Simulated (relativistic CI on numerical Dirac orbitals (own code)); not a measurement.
# Calculated levels, Rg LXXXVII

Method of calculation: Dirac-Coulomb-Breit CI, KLI orbitals optimised for each configuration, model QED, unscaled Slater integrals (own radial code, finite nucleus).

Configurations in the expansion (outside the closed core [Ne]): 3s2 3p6 3d7, 3s2 3p5 3d8, 3s2 3p4 3d9, 3s 3p6 3d8, 3p6 3d9, 3s2 3p6 3d6 4s, 3s 3p5 3d9, 3s2 3p6 3d6 4p, 3s2 3p6 3d6 4d, 3s2 3p4 3d8 4s, 3s2 3p5 3d7 4s, 3s2 3p6 3d6 4f, 3s2 3p6 3d5 4s2, 3s2 3p4 3d8 4p, 3s2 3p5 3d7 4p, 3s2 3p4 3d8 4d, 3s2 3p6 3d5 4s 4p, 3s 3p5 3d8 4s, 3s2 3p6 3d5 4s 4d, 3s2 3p5 3d7 4d, 3s2 3p6 3d6 5s, 3s2 3p6 3d5 4p2, 3s2 3p5 3d6 4s2, 3s2 3p5 3d7 4f, 3s2 3p6 3d6 5p, 3s 3p6 3d7 4s, 3s2 3p6 3d6 5d, 3s2 3p6 3d6 5f, 3s 3p5 3d8 4d, 3s 3p6 3d7 4p, 3p6 3d8 4s, 3s2 3p5 3d7 5s, 3p6 3d8 4p, 3p6 3d7 4s2. Levels of other configurations are missing.

The lowest level is 3s2 3p6 3d7 4F_9/2, with 51 % of that term; Hund's rules for 3s2 3p6 3d7 give 4F with J = 9/2, in agreement.

| No. | Configuration | Term | J | E (10³ cm⁻¹) | % | Next component (%) | Lifetime (s) |
| --- | --- | --- | --- | --- | --- | --- | --- |
| 1 | 3s2 3p6 3d7 | 4F | 9/2 | 0.0 | 51 | 41 2G |  |
| 2 | 3s2 3p6 3d7 | 2P | 3/2 | 196.3 | 49 | 30 2D |  |
| 3 | 3s2 3p6 3d7 | 2D | 5/2 | 313.1 | 54 | 20 4P | 3.12e-02 |
| 4 | 3s2 3p6 3d7 | 4F | 7/2 | 3733.8 | 79 | 20 2G | 7.78e-10 |
| 5 | 3s2 3p6 3d7 | 4F | 9/2 | 3797.1 | 42 | 38 2H | 1.50e-09 |
| 6 | 3s2 3p6 3d7 | 4P | 3/2 | 3885.0 | 38 | 33 2D | 8.08e-10 |
| 7 | 3s2 3p6 3d7 | 2H | 11/2 | 3897.5 | 100 |  | 1.79e-08 |
| 8 | 3s2 3p6 3d7 | 4P | 5/2 | 3916.9 | 51 | 28 2D | 1.48e-09 |
| 9 | 3s2 3p6 3d7 | 2P | 1/2 | 3922.6 | 52 | 48 4P | 1.21e-09 |
| 10 | 3s2 3p6 3d7 | 2F | 7/2 | 4032.3 | 65 | 31 2G | 7.25e-09 |
| 11 | 3s2 3p6 3d7 | 2F | 5/2 | 4082.6 | 56 | 31 2D | 2.97e-09 |
| 12 | 3s2 3p6 3d7 | 2D | 3/2 | 4360.5 | 89 | 8 2P | 2.88e-09 |
| 13 | 3s2 3p6 3d7 | 4F | 5/2 | 7553.3 | 72 | 25 2D | 4.61e-10 |
| 14 | 3s2 3p6 3d7 | 4P | 3/2 | 7624.6 | 37 | 36 4F | 5.34e-10 |
| 15 | 3s2 3p6 3d7 | 2H | 9/2 | 7645.3 | 54 | 38 2G | 8.84e-10 |
| 16 | 3s2 3p6 3d7 | 2G | 7/2 | 7682.7 | 49 | 33 2F | 8.83e-10 |
| 17 | 3s2 3p6 3d7 | 4P | 1/2 | 7695.5 | 52 | 48 2P | 7.17e-10 |
| 18 | 3s2 3p6 3d7 | 2D | 5/2 | 8055.9 | 61 | 24 2F | 7.99e-10 |
| 19 | 3p5 3d8(3F) | 4G° | 11/2 | 8546.3 | 84 | 16 2H° | 1.68e-12 |
| 20 | 3p5 3d8(1D) | 2D° | 5/2 | 8716.3 | 54 | 18 4P° | 3.92e-13 |
| 21 | 3p5 3d8(1D) | 2F° | 7/2 | 8735.6 | 52 | 40 4D° | 7.36e-13 |
| 22 | 3p5 3d8(3F) | 4F° | 9/2 | 8796.9 | 56 | 38 2G° | 1.50e-13 |
| 23 | 3p5 3d8(1D) | 2P° | 1/2 | 8984.2 | 58 | 27 2S° | 1.20e-13 |
| 24 | 3p5 3d8(3F) | 2F° | 7/2 | 9167.5 | 45 | 39 4D° | 6.95e-14 |
| 25 | 3p5 3d8(1S) | 2P° | 3/2 | 9199.8 | 61 | 13 4D° | 2.80e-13 |
| 26 | 3p5 3d8(3F) | 2D° | 5/2 | 9209.5 | 58 | 17 2F° | 1.27e-13 |
| 27 | 3p5 3d8(1S) | 2P° | 3/2 | 9343.8 | 46 | 28 2D° | 7.40e-14 |
| 28 | 3s2 3p6 3d7 | 2D | 3/2 | 11467.4 | 48 | 31 4F | 3.76e-10 |
| 29 | 3p5 3d8(3F) | 4G° | 9/2 | 12372.8 | 63 | 22 2G° | 3.88e-13 |
| 30 | 3p5 3d8(3F) | 4F° | 7/2 | 12451.0 | 33 | 29 4D° | 2.93e-13 |
| 31 | 3p5 3d8(3P) | 4P° | 5/2 | 12617.1 | 39 | 26 2F° | 2.01e-13 |
| 32 | 3p5 3d8(1G) | 2H° | 11/2 | 12619.5 | 84 | 16 4G° | 3.53e-13 |
| 33 | 3p5 3d8(3F) | 2D° | 3/2 | 12624.3 | 43 | 41 4D° | 1.50e-13 |
| 34 | 3p5 3d8(3F) | 4D° | 5/2 | 12630.3 | 50 | 21 2F° | 2.01e-13 |
| 35 | 3p5 3d8(3P) | 2S° | 1/2 | 12637.3 | 37 | 23 4P° | 1.50e-13 |
| 36 | 3p5 3d8(1G) | 2G° | 7/2 | 12697.9 | 47 | 36 2F° | 1.65e-13 |
| 37 | 3p5 3d8(3P) | 2D° | 5/2 | 12839.4 | 37 | 32 4D° | 9.05e-14 |
| 38 | 3p5 3d8(1G) | 2G° | 7/2 | 12866.9 | 37 | 25 4F° | 7.91e-14 |
| 39 | 3p5 3d8(1G) | 2G° | 9/2 | 12908.7 | 66 | 19 2H° | 8.09e-14 |
| 40 | 3p5 3d8(3P) | 4S° | 3/2 | 12910.6 | 38 | 27 2P° | 8.34e-14 |
| 41 | 3p5 3d8(3P) | 2D° | 3/2 | 13046.6 | 55 | 17 4P° | 1.06e-13 |
| 42 | 3p5 3d8(1G) | 2F° | 5/2 | 13096.0 | 74 | 18 2D° | 1.07e-13 |
| 43 | 3p5 3d8(3P) | 2P° | 1/2 | 13131.2 | 68 | 24 4D° | 1.15e-13 |
| 44 | 3p5 3d8(3F) | 4D° | 3/2 | 16392.7 | 29 | 27 4F° | 1.21e-13 |
| 45 | 3p5 3d8(3F) | 2G° | 7/2 | 16488.6 | 37 | 29 2F° | 1.18e-13 |

Energies count from the lowest computed level; ° marks odd parity; lifetimes are radiative, by E1, M1, E2, M2 decay to levels of this space only; some are left blank where a channel outside the calculation adds to the decay or the decay crosses a small, uncertain gap. Percentages are summed over parent terms; the parents shown are those of the largest component, closed shells are left out there.

The mean weight of the leading LS term, summed over parents, in these 45 levels is 54 %, and that of the leading jj configuration (from the same eigenvectors) 100 %, so jj coupling describes them better and the LS labels are nominal.

At this charge energies of transitions that change n are usually good to better than 1 %, and those within a shell (Δn = 0) to a few per cent.

LS names give the leading component of a level, which can be under half, so a name can repeat, a term be missing and a line seem to break the LS rules.

The run behind this took 7.5 s of wall time on one thread (processor not recorded).
